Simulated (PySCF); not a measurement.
# Spinor energies of Cf⁸⁴⁺ (californium, charge +84)

Start: [Ne] 3s2 3p2; 3p1/2 filled at m_j = -1/2, +1/2. Calculated with PySCF 2.14 in an even-tempered Gaussian basis (17 s from 36 bohr⁻², ratio 2.4; 15 p from 47 bohr⁻², ratio 2.4; 4 d from 160 bohr⁻², ratio 2.6; 4 f from 230 bohr⁻², ratio 2.6): generalised Hartree-Fock with the X2C-1e Hamiltonian and a Gaussian nucleus; one run each with spin-orbit coupling (SO) switched off, then screened by Boettger's factors.

```csv
spinor shell,electrons,"ε, spin-free (eV)","ε, screened SO (eV)",weight of nominal j (screened SO),"rms radius, screened SO (bohr)"
1s1/2,2,-144326.1,-144169.9,1.000,0.0138
2s1/2,2,-34295.3,-34234.6,1.000,0.0554
2p1/2,2,-29426.6,-33439.0,1.000,0.0461
2p3/2,4,-29426.6,-28037.6,1.000,0.0561
3s1/2,2,-13762.5,-13740.6,1.000,0.135
3p1/2,2,-12411.0,-13468.8,1.000,0.126
```

| quantity | spin-free | screened SO |
| --- | --- | --- |
| E (hartree) | -22949.71932 | -23131.24798 |
| M_J | 0 | 0 |
| ⟨J²⟩ | 2.000 | 0.000 |
| ⟨L²⟩ | 2.000 | 1.395 |
| ⟨S²⟩ | 2.000 | 1.395 |

Breit and QED terms are absent; they matter most for the inner s and p1/2 levels.

Densities and radii are taken from the X2C orbitals without a picture-change correction, which distorts them close to the nucleus.

Without spin-orbit coupling the j labels of p, d and f shells carry no meaning; the spin-free column gives the mean over the occupied spinors of each nl shell.

Time and hardware: of two timed runs behind this, the shorter needed 6.1 s of wall time and the longer 10 s, on one thread of Arm Neoverse N1. The hosts were shared, so the times are rough. Work shared with other runs, such as the integrals, isn't counted.
